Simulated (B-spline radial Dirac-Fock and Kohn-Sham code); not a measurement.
Binding energies of Rf at several levels of theory

System: neutral rutherfordium in the configuration [Rn] 5f14 6d2 7s1 7p1 (an excited configuration).

The density-functional columns are spherical, spin-unpolarised Dirac-Kohn-Sham results without Breit or QED terms: −ε is minus the orbital energy of the initial state and ΔSCF the difference of two total energies. The reference in the last column comes from Dirac-Fock (average of configuration) total-energy differences with a finite nucleus, the Breit interaction including its frequency dependence, and self-energy and vacuum-polarisation corrections. All numbers are from a radial atomic solver, in eV; a selection of levels is shown. The Kohn-Sham columns are given as differences from the reference. For the 1s level of heavy atoms much of the gap between ΔSCF and the reference is the Breit and QED part, -1144.4 eV here; for other levels the error of the functional can be larger.

| level | LDA −ε − DF | LDA ΔSCF − DF | Dirac-Fock |
| --- | --- | --- | --- |
| K (1s) | +205.5 | +1160.4 | 156806.0 |
| L1 (2s) | -176.8 | +8.3 | 30983.4 |
| L2 (2p1/2) | -72.9 | +177.0 | 29979.2 |
| L3 (2p3/2) | -155.6 | +18.4 | 22877.9 |
| M1 (3s) | -128.4 | -75.0 | 8198.6 |
| M2 (3p1/2) | -96.2 | -37.0 | 7737.6 |
| M3 (3p3/2) | -103.2 | -56.3 | 6037.5 |
| M4 (3d3/2) | -76.8 | -18.7 | 5334.9 |
| M5 (3d5/2) | -81.5 | -27.2 | 5022.3 |
| N1 (4s) | -77.2 | -55.6 | 2275.9 |
| N2 (4p1/2) | -64.0 | -42.1 | 2059.1 |
| N3 (4p3/2) | -62.5 | -43.9 | 1585.8 |
| N4 (4d3/2) | -46.2 | -27.1 | 1248.8 |
| N5 (4d5/2) | -45.9 | -27.6 | 1166.8 |
| N6 (4f5/2) | -24.0 | -4.0 | 721.8 |
| N7 (4f7/2) | -24.5 | -4.9 | 699.1 |
| O1 (5s) | -30.7 | -20.7 | 552.9 |
| O2 (5p1/2) | -24.5 | -14.7 | 459.9 |
| O3 (5p3/2) | -27.4 | -18.6 | 335.5 |
| O4 (5d3/2) | -17.5 | -9.2 | 198.7 |
| O5 (5d5/2) | -17.5 | -9.5 | 180.2 |
| O6 (5f5/2) | -4.1 | +2.7 | 24.72 |
| O7 (5f7/2) | -4.2 | +2.5 | 21.82 |
| P2 (6p1/2) | -5.4 | +0.3 | 56.85 |
| P3 (6p3/2) | -4.5 | +0.5 | 35.44 |
| P4,5 (6d) | -2.1 | +1.4 | 5.89 |
| Q1 (7s) | -1.5 | +1.4 | 8.71 |
| Q2,3 (7p) | -1.3 | +0.7 | 3.53 |

Values without a named source are computed, but for edge energies of neutral atoms, which are taken from tables.
